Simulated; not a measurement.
How the barrier moves along a series

Four-centre ligand exchange: in every member these bonds form or tighten: C–Si, H–H; these break or loosen: C–H, H–Si. Only the spectator groups change.

Gas-phase electronic energies, without zero-point energy, by CCSD(T) at an estimated basis limit (MP2 extrapolated from triple and quadruple zeta, plus CCSD(T) − MP2 in triple zeta); the program, def2-TZVPP and QZVPP, frozen cores, on PBE0-D4/def2-TZVP structures. Extrapolation: Hartree–Fock as exp(−7.88 √X), correlation as X^−2.97. All energies, in kcal/mol, count from the separated reactants, without counterpoise correction; the start and end structures are the complexes reached by relaxing down from the saddle, and deeper ones may exist. Brackets give SMILES, or, where every atom is bracketed, only which atoms are joined. Steps whose reference was doubtful or whose search ended elsewhere are left out.

| reactants | products | start structure | saddle | end structure | saddle by PBE-D4/TZ |
| --- | --- | --- | --- | --- | --- |
| SiH₂F₂ ([F][SiH2][F]) + CH₄ | CH₄F₂Si ([CH3][SiH]([F])[F]) + H₂ | -0.69 | 73.31 | 1.96 | 61.64 |
| SiH₄O ([OH][SiH3]) + CH₄ | CH₆OSi ([CH3][SiH2][OH]) + H₂ | -0.99 | 71.98 | 3.58 | 61.10 |
| SiNH₅ ([NH2][SiH3]) + CH₄ | CH₇NSi ([CH3][SiH2][NH2]) + H₂ | -0.90 | ? | 4.92 | 59.74 |
| CH₆Si ([CH3][SiH3]) + CH₄ | C₂H₈Si (C[SiH2]C) + H₂ | -1.07 | 78.42 | 5.61 | 68.33 |
| Si₂H₆ ([SiH3][SiH3]) + CH₄ | CH₈Si₂ ([CH3][SiH2][SiH3]) + H₂ | -1.03 | 79.38 | 6.40 | 69.17 |

Task: Fit a straight line of the saddle against the PBE-D4 saddle to the 4 complete rows, and use it to predict the missing value.

Result: Means: x̄ = 65.06, ȳ = 75.77. Σ(x − x̄)(y − ȳ) = 46.92 and Σ(x − x̄)² = 54.96, so the slope is 0.854 (correlation 0.99). For x = 59.74: y = 75.77 + 0.854 × (59.74 − (65.06)) = 71.23 kcal/mol. The calculation gives 71.96 kcal/mol, so the line misses by 0.73 kcal/mol (this x lies outside the fitted range).

Above its own start structure that saddle lies 72.86 kcal/mol.

Task: How do the PBE-D4 saddles lie against the coupled-cluster estimate?

Result: All lower, by 10.09 to 12.22 kcal/mol.

The T1 diagnostic stays at or below 0.013.

For scale, one of the runs: CCSD(T)/def2-TZVPP, 255 basis functions, launched by `dft run in.yaml --threads 4 --pin off --events-out ev --progress --plain --max-ram 9574MiB`. Hardware: 4 CPU threads of an Arm Neoverse V1, shared host. Wall time 90 s; peak host memory 5.3 GiB.
